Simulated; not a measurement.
Results of a calculation; reference values are marked as such.
The gadolinium ion Gd2+, configuration [Kr] 4d10 4f7 5s2 5p5.5 5d1 6s0.5 (fractional occupations, a model configuration).

Code: a radial shooting solver on a logarithmic mesh with Libxc functionals. Model: Dirac Kohn-Sham, exchange-only LDA, spin-unpolarised, spherical densities, finite nucleus; open shells are shared between the two j in proportion to 2j + 1; Fermi nuclear charge, rms radius 5.1569 fm.

Energy parts (hartree):
| part | energy |
|---|---|
| total | -11264.1874 |
| kinetic | 12283.3897 |
| electron-nucleus | -27650.2613 |
| Hartree | 4337.9966 |
| exchange | -235.3124 |

Orbitals (lengths in bohr, moments of r in powers of bohr; <r^-3> diverges for s and p1/2; r(90%) holds 90 % of the orbital's charge):
| orbital | occ. | eigenvalue (hartree) | <r^-3> | r(90%) | <r^4> | <1/r> | small-component weight |
|---|---|---|---|---|---|---|---|
| 1s1/2 | 2 | -1837.802 | - | 0.0397 | 1.144e-06 | 71.58 | 5.68e-02 |
| 2s1/2 | 2 | -303.7924 | - | 0.144 | 0.0001813 | 17.08 | 1.25e-02 |
| 2p1/2 | 2 | -288.6331 | - | 0.128 | 0.0001120 | 17.07 | 1.26e-02 |
| 2p3/2 | 4 | -263.0929 | 9896 | 0.137 | 0.0001471 | 15.08 | 1.17e-02 |
| 3s1/2 | 2 | -67.74947 | - | 0.359 | 0.007061 | 6.222 | 3.97e-03 |
| 3p1/2 | 2 | -61.15826 | - | 0.351 | 0.006412 | 6.142 | 3.91e-03 |
| 3p3/2 | 4 | -55.92204 | 2096 | 0.370 | 0.007861 | 5.638 | 3.65e-03 |
| 3d3/2 | 4 | -44.48621 | 352.4 | 0.342 | 0.005687 | 5.519 | 3.54e-03 |
| 3d5/2 | 6 | -43.34426 | 313.3 | 0.347 | 0.006057 | 5.394 | 3.46e-03 |
| 4s1/2 | 2 | -14.06488 | - | 0.795 | 0.1741 | 2.606 | 1.27e-03 |
| 4p1/2 | 2 | -11.49890 | - | 0.823 | 0.1979 | 2.501 | 1.19e-03 |
| 4p3/2 | 4 | -10.32729 | 469.5 | 0.866 | 0.2428 | 2.328 | 1.10e-03 |
| 4d3/2 | 4 | -6.08930 | 67.02 | 0.948 | 0.3468 | 2.111 | 9.34e-04 |
| 4d5/2 | 6 | -5.87754 | 58.73 | 0.964 | 0.3704 | 2.068 | 9.09e-04 |
| 5s1/2 | 2 | -2.37373 | - | 1.91 | 5.768 | 1.008 | 2.76e-04 |
| 5p1/2 | 1.83333 | -1.65773 | - | 2.16 | 9.427 | 0.8941 | 2.22e-04 |
| 5p3/2 | 3.66667 | -1.49150 | 65.78 | 2.30 | 12.01 | 0.8334 | 1.98e-04 |
| 4f5/2 | 3 | -0.88978 | 8.335 | 1.45 | 2.356 | 1.539 | 5.41e-04 |
| 4f7/2 | 4 | -0.86175 | 8.036 | 1.47 | 2.520 | 1.521 | 5.31e-04 |
| 5d3/2 | 0.4 | -0.58519 | 4.578 | 3.52 | 65.19 | 0.5616 | 9.16e-05 |
| 5d5/2 | 0.6 | -0.57108 | 3.951 | 3.60 | 70.49 | 0.5492 | 8.78e-05 |
| 6s1/2 | 0.5 | -0.56056 | - | 4.79 | 226.1 | 0.3802 | 4.83e-05 |
| 6p1/2 | 0 | -0.41236 | - | 5.68 | 447.0 | 0.3204 | 3.56e-05 |
| 6p3/2 | 0 | -0.39021 | 8.985 | 5.94 | 534.9 | 0.3054 | 3.32e-05 |
| 7s1/2 | 0 | -0.22928 | - | 9.70 | 3884 | 0.1880 | 1.59e-05 |

The highest occupied level is 6s1/2 at -15.253 eV. Summed over all electrons, <r^2> = 46.89 bohr^2, which gives a Langevin (diamagnetic) susceptibility term of -37.1 x 10^-6 cm^3/mol.

The calculation behind this took 0.21 s of wall time on one thread (processor not recorded).
